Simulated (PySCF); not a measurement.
## C₆ coefficients of unlike pairs at PBE0

Calculated with PySCF 2.14 from the dipole response of each species, C₆(A,B) = (3/π) ∫ α_A(iu) α_B(iu) du, in atomic units, from isotropic polarisabilities. For ions this is the dispersion term alone; charge-induced terms of lower order in 1/R come first.

| species | configuration | basis | relativity | α (bohr³) | C₆ (like pair) |
| --- | --- | --- | --- | --- | --- |
| B(3+) | 1s2 (1S) | dyall-av3z (15s9p3d2f) | none | 0.02023 | 0.002702 |
| Kr+ | [Ar] 3d10 4s2 4p5 (2P) | aug-cc-pVTZ-PP with one added diffuse shell each of s, d, f type with ECP10MDF (7s5p5d3f) | core potential | 10.89 | 66.76 |
| Ti(3+) | [Ar] 3d1 (2D) | aug-cc-pwCVTZ-DK (10s9p7d4f3g) | spin-free X2C | 2.279 | 5.900 |
| At | [Xe] 4f14 5d10 6s2 6p5 (2P) | aug-cc-pwCVTZ-PP with ECP60MDF (8s7p6d4f1g) | core potential | 39.87 | 494.4 |

Question: Estimate C₆ for At with Ti(3+).

Answer: The integral gives 46.37. The combination rule 2 C_A C_B / (C_A α_B/α_A + C_B α_A/α_B) gives 44.37 and the geometric mean 54.01.

No spin-orbit coupling is included.

The other pairs:

| pair | C₆ |
| --- | --- |
| Kr+, B(3+) | 0.2388 |
| Ti(3+), Kr+ | 18.60 |
| At, Kr+ | 176.5 |
| Ti(3+), B(3+) | 0.09564 |
| At, B(3+) | 0.5662 |
